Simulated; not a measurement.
Values are calculated unless marked as measured or tabulated.
Species: Sb+. Configuration: [Kr] 4d10 5s2 5p1 6p1 (not the ground configuration). Level of theory: scalar-relativistic Kohn-Sham, RPBE, spin-polarised, spherical densities, finite nucleus; open shells are filled with parallel spins first (spin-orbit coupling, left out, can overturn this in heavy ions); Fermi nuclear charge, rms radius 4.6802 fm (a radial shooting solver on a logarithmic mesh with Libxc functionals).

Local quantities along the radius. ELF = 1/(1 + alpha^2) is the electron localisation function; alpha = (tau - tau_W)/tau_unif compares the Pauli kinetic energy density with that of the uniform gas (summed over spins); s = |grad rho|/(2 (3 pi^2)^(1/3) rho^(4/3)) is the reduced gradient; -r V(r) is the screened charge that the Kohn-Sham potential of spin up presents (atomic units). tau is taken from the large components.

| r (bohr) | ELF | alpha | s | -r V(r) |
|---|---|---|---|---|
| 0.0009833 | 0.999 | 0.02325 | 0.7813 | 50.80 |
| 0.001343 | 0.999 | 0.02320 | 0.6773 | 50.70 |
| 0.00185 | 0.999 | 0.02391 | 0.6023 | 50.56 |
| 0.002527 | 0.999 | 0.02559 | 0.5534 | 50.39 |
| 0.003453 | 0.999 | 0.02872 | 0.5241 | 50.14 |
| 0.004755 | 0.999 | 0.03438 | 0.5118 | 49.80 |
| 0.006496 | 0.998 | 0.04424 | 0.5163 | 49.35 |
| 0.008874 | 0.996 | 0.06280 | 0.5382 | 48.74 |
| 0.01222 | 0.990 | 0.1026 | 0.5813 | 47.92 |
| 0.0167 | 0.964 | 0.1938 | 0.6446 | 46.87 |
| 0.02281 | 0.845 | 0.4286 | 0.7142 | 45.51 |
| 0.03141 | 0.503 | 0.9936 | 0.7064 | 43.74 |
| 0.04291 | 0.316 | 1.471 | 0.4883 | 41.60 |
| 0.05863 | 0.498 | 1.005 | 0.2891 | 39.05 |
| 0.08074 | 0.739 | 0.5935 | 0.3443 | 35.93 |
| 0.1103 | 0.671 | 0.6998 | 0.4949 | 32.37 |
| 0.1507 | 0.342 | 1.386 | 0.4561 | 28.36 |
| 0.2075 | 0.489 | 1.022 | 0.2156 | 24.05 |
| 0.2835 | 0.761 | 0.5607 | 0.3640 | 19.80 |
| 0.3873 | 0.563 | 0.8811 | 0.6808 | 15.74 |
| 0.5334 | 0.200 | 1.998 | 0.3880 | 11.86 |
| 0.7286 | 0.706 | 0.6455 | 0.2570 | 8.726 |
| 0.9954 | 0.713 | 0.6351 | 0.5643 | 6.023 |
| 1.371 | 0.382 | 1.272 | 0.8695 | 4.122 |
| 1.873 | 0.312 | 1.486 | 0.9246 | 3.104 |
| 2.559 | 0.545 | 0.9135 | 1.312 | 2.534 |
| 3.523 | 0.058 | 4.024 | 2.283 | 2.020 |
| 4.814 | 0.062 | 3.900 | 0.3025 | 1.886 |
| 6.576 | 0.498 | 1.004 | 1.191 | 1.944 |
| 9.056 | 0.261 | 1.681 | 3.421 | 1.465 |
| 12.37 | 0.020 | 6.973 | 11.50 | 1.398 |

On this mesh the ELF has minima near r = 0.043, 0.18, 0.53, 1.6, 4.1 bohr, which separate the shells, and maxima near 0.094 (0.75), 0.28 (0.76), 0.86 (0.77), 2.6 (0.55), 6.6 (0.50).

Cost: the calculation behind this took 0.27 s of wall time on one thread of Intel Xeon Platinum 8375C. The host was shared, so the time is rough.
